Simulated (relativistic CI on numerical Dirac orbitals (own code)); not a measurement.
# Electric-dipole lines of Pa XCI

Computed by Dirac equation for one electron, model QED (radiative potential, 1s self-energy scaled to tabulated hydrogen-like ionisation energies) (own radial code, finite nucleus).

Configurations in the expansion: 1s, 2s, 2p, 3s, 3p, 3d, 4s, 4p, 4d, 4f, 5s, 5p, 5d, 5f, 5g, 6s, 6p, 6d. Levels of other configurations are missing.

| λ vac (Å) | Lower | Upper | A (s⁻¹) | gf | Branching (%) |
| --- | --- | --- | --- | --- | --- |
| 0.1246 | 1s ²S1/2 [1] | 2p ²P°3/2 [4] | 3.77e+16 | 3.51e-01 | 99.1 |
| 0.1302 | 1s ²S1/2 [1] | 2p ²P°1/2 [2] | 4.51e+16 | 2.29e-01 | 100.0 |
| 0.4767 | 2p ²P°1/2 [2] | 4d ²D3/2 [12] | 1.60e+15 | 2.19e-01 | 65.8 |
| 0.5682 | 2p ²P°3/2 [4] | 4d ²D5/2 [15] | 1.41e+15 | 4.11e-01 | 69.6 |
| 0.6108 | 2p ²P°1/2 [2] | 3d ²D3/2 [7] | 4.42e+15 | 9.89e-01 | 80.7 |
| 0.6128 | 2s ²S1/2 [3] | 3p ²P°3/2 [8] | 1.17e+15 | 2.64e-01 | 9.7 |
| 0.6545 | 2s ²S1/2 [3] | 3p ²P°1/2 [5] | 2.21e+15 | 2.84e-01 | 18.0 |
| 0.7605 | 2p ²P°3/2 [4] | 3d ²D5/2 [9] | 4.35e+15 | 2.26e+00 | 94.1 |
| 0.7763 | 2p ²P°3/2 [4] | 3d ²D3/2 [7] | 7.16e+14 | 2.59e-01 | 13.1 |
| 1.4714 | 3d ²D3/2 [7] | 5f ²F°5/2 [21] | 3.19e+14 | 6.20e-01 | 58.7 |
| 1.4719 | 3p ²P°3/2 [8] | 5d ²D5/2 [22] | 2.38e+14 | 4.63e-01 | 22.3 |
| 1.5254 | 3d ²D5/2 [9] | 5f ²F°7/2 [24] | 3.12e+14 | 8.71e-01 | 61.0 |
| 1.7720 | 3p ²P°1/2 [5] | 4d ²D3/2 [12] | 3.58e+14 | 6.74e-01 | 14.7 |
| 1.7769 | 3s ²S1/2 [6] | 4p ²P°3/2 [13] | 1.29e+14 | 2.44e-01 | 2.5 |
| 1.9253 | 3s ²S1/2 [6] | 4p ²P°1/2 [10] | 2.88e+14 | 3.21e-01 | 5.7 |
| 2.1194 | 3d ²D3/2 [7] | 4f ²F°5/2 [14] | 9.31e+14 | 3.76e+00 | 90.2 |
| 2.1203 | 3p ²P°3/2 [8] | 4d ²D5/2 [15] | 4.75e+14 | 1.92e+00 | 23.4 |
| 2.2202 | 3d ²D5/2 [9] | 4f ²F°7/2 [16] | 9.40e+14 | 5.56e+00 | 96.3 |
| 2.2473 | 3d ²D5/2 [9] | 4f ²F°5/2 [14] | 6.15e+13 | 2.79e-01 | 6.0 |
| 2.3948 | 3p ²P°3/2 [8] | 4s ²S1/2 [11] | 2.09e+14 | 3.60e-01 | 31.4 |
| 2.9108 | 2s ²S1/2 [3] | 2p ²P°3/2 [4] | 7.32e+13 | 3.72e-01 | 0.2 |
| 3.0097 | 4p ²P°3/2 [13] | 6d ²D5/2 [30] | 5.91e+13 | 4.81e-01 | 9.4 |
| 3.8962 | 4p ²P°1/2 [10] | 5d ²D3/2 [19] | 6.13e+13 | 5.58e-01 | 4.8 |
| 4.2719 | 4s ²S1/2 [11] | 5p ²P°1/2 [17] | 6.59e+13 | 3.60e-01 | 2.6 |
| 4.5619 | 4d ²D3/2 [12] | 5f ²F°5/2 [21] | 1.68e+14 | 3.15e+00 | 31.0 |
| 4.5636 | 4p ²P°3/2 [13] | 5d ²D5/2 [22] | 9.75e+13 | 1.83e+00 | 9.1 |
| 4.7485 | 4f ²F°5/2 [14] | 5g ²G7/2 [23] | 2.88e+14 | 7.79e+00 | 94.3 |
| 4.7491 | 4d ²D5/2 [15] | 5f ²F°7/2 [24] | 1.77e+14 | 4.79e+00 | 34.6 |
| 4.8353 | 4f ²F°7/2 [16] | 5g ²G9/2 [25] | 2.91e+14 | 1.02e+01 | 97.7 |
| 5.2163 | 4p ²P°3/2 [13] | 5s ²S1/2 [18] | 6.93e+13 | 5.65e-01 | 17.1 |
| 7.2728 | 5p ²P°1/2 [17] | 6d ²D3/2 [28] | 1.60e+13 | 5.08e-01 | 2.1 |
| 8.4075 | 5p ²P°3/2 [20] | 6d ²D5/2 [30] | 2.87e+13 | 1.83e+00 | 4.6 |
| 9.6254 | 3p ²P°1/2 [5] | 3d ²D3/2 [7] | 8.42e+12 | 4.68e-01 | 0.2 |
| 9.6895 | 5p ²P°3/2 [20] | 6s ²S1/2 [27] | 2.76e+13 | 7.76e-01 | 10.8 |
| 9.7031 | 5d ²D3/2 [19] | 6p ²P°1/2 [26] | 1.71e+13 | 4.82e-01 | 1.2 |
| 9.7560 | 3s ²S1/2 [6] | 3p ²P°3/2 [8] | 1.20e+13 | 6.87e-01 | 0.1 |
| 23.098 | 4p ²P°1/2 [10] | 4d ²D3/2 [12] | 2.62e+12 | 8.37e-01 | 0.1 |
| 23.409 | 4s ²S1/2 [11] | 4p ²P°3/2 [13] | 2.97e+12 | 9.77e-01 | 0.1 |
| 45.671 | 5p ²P°1/2 [17] | 5d ²D3/2 [19] | 9.31e+11 | 1.16e+00 | 0.1 |
| 46.282 | 5s ²S1/2 [18] | 5p ²P°3/2 [20] | 9.77e+11 | 1.26e+00 | 0.0 |
| 79.729 | 6p ²P°1/2 [26] | 6d ²D3/2 [28] | 3.86e+11 | 1.47e+00 | 0.1 |
| 80.790 | 6s ²S1/2 [27] | 6p ²P°3/2 [29] | 3.90e+11 | 1.53e+00 | 0.0 |
| 88.232 | 4p ²P°3/2 [13] | 4d ²D5/2 [15] | 5.90e+10 | 4.13e-01 | 0.0 |
| 172.11 | 5p ²P°3/2 [20] | 5d ²D5/2 [22] | 2.18e+10 | 5.82e-01 | 0.0 |
| 297.72 | 6p ²P°3/2 [29] | 6d ²D5/2 [30] | 9.29e+09 | 7.41e-01 | 0.0 |

Terms are leading LS components. Brackets give the number of a level in order of energy, since labels repeat. The list gives strong lines, with weight on those to low levels, without lines whose two gauges differ by over a factor of 2.5. Levels whose partners in the same complex of configurations lie outside the list can be far off, and so can their lines. Rates are taken at the computed energies, electric ones in the length gauge.

Cost: a run of the calculation behind this took 0.85 s (wall time) on one thread (processor not recorded).
